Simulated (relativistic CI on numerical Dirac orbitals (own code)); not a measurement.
**Inner-shell lines of Bk⁷³⁺**

Calculated at this level of theory: Dirac-Coulomb-Breit CI, KLI orbitals optimised for each configuration, a model potential for QED, valence Slater integrals scaled by 0.85 (own radial code, finite nucleus).

Configuration list (outside the closed core 1s2 2p6 3s2 3p6): 2s2.3d6, 2s.3d6.4p. Levels of other configurations are missing.

The table holds the strongest lines. The upper levels have an inner-shell vacancy. Auger decay, open to those above the ionisation limit, is not computed, and radiative decays to configurations outside the model are missing too. Absolute energies can be off by a few tenths of a per cent, and at this charge the scaling can make term splittings too narrow, so close lines can change order. LS names give the leading component, which can be well under half, for lower levels too. Brackets number the levels in order of energy.

```tsv
E (eV)	Upper	Lower	A (s⁻¹)	gA (s⁻¹)
25003.0	2s.3d6.4p 3G°_5 [36]	2s2.3d6 3F_4 [1]	4.72e+14	5.19e+15
25010.2	2s.3d6.4p 3H°_6 [50]	2s2.3d6 3G_5 [8]	3.20e+14	4.17e+15
25011.4	2s.3d6.4p 3I°_7 [49]	2s2.3d6 3H_6 [6]	4.76e+14	7.15e+15
25011.8	2s.3d6.4p 5F°_5 [47]	2s2.3d6 5D_4 [4]	4.24e+14	4.67e+15
25016.6	2s.3d6.4p 3G°_5 [74]	2s2.3d6 1G_4 [12]	4.64e+14	5.10e+15
25022.0	2s.3d6.4p 3H°_6 [111]	2s2.3d6 3H_5 [19]	4.14e+14	5.38e+15
25022.9	2s.3d6.4p 3I°_7 [115]	2s2.3d6 1I_6 [21]	4.78e+14	7.17e+15
25022.9	2s.3d6.4p 5F°_5 [109]	2s2.3d6 3H_4 [18]	3.82e+14	4.20e+15
25025.0	2s.3d6.4p 3G°_5 [147]	2s2.3d6 3F_4 [27]	4.73e+14	5.20e+15
25025.1	2s.3d6.4p 3H°_5 [125]	2s2.3d6 1G_4 [24]	3.27e+14	3.60e+15
25037.1	2s.3d6.4p 3G°_5 [249]	2s2.3d6 1G_4 [31]	4.77e+14	5.25e+15
25037.2	2s.3d6.4p 3F°_4 [67]	2s2.3d6 3G_5 [8]	4.03e+14	3.63e+15
25047.9	2s.3d6.4p 1H°_5 [139]	2s2.3d6 1I_6 [21]	3.68e+14	4.05e+15
25492.8	2s.3d6.4p 3H°_6 [175]	2s2.3d6 3H_6 [6]	2.89e+14	3.75e+15
25499.9	2s.3d6.4p 3G°_5 [100]	2s2.3d6 3F_4 [1]	3.49e+14	3.84e+15
25501.3	2s.3d6.4p 1H°_5 [284]	2s2.3d6 1I_6 [21]	3.62e+14	3.98e+15
25507.4	2s.3d6.4p 3I°_7 [192]	2s2.3d6 3H_6 [6]	3.45e+14	5.18e+15
25515.2	2s.3d6.4p 3I°_7 [303]	2s2.3d6 1I_6 [21]	3.30e+14	4.94e+15
25516.3	2s.3d6.4p 3G°_5 [347]	2s2.3d6 3F_4 [27]	3.27e+14	3.59e+15
25517.6	2s.3d6.4p 3G°_5 [374]	2s2.3d6 1G_4 [31]	3.52e+14	3.87e+15
```

Timing: the run behind this took 0.99 s on one thread (processor not recorded).
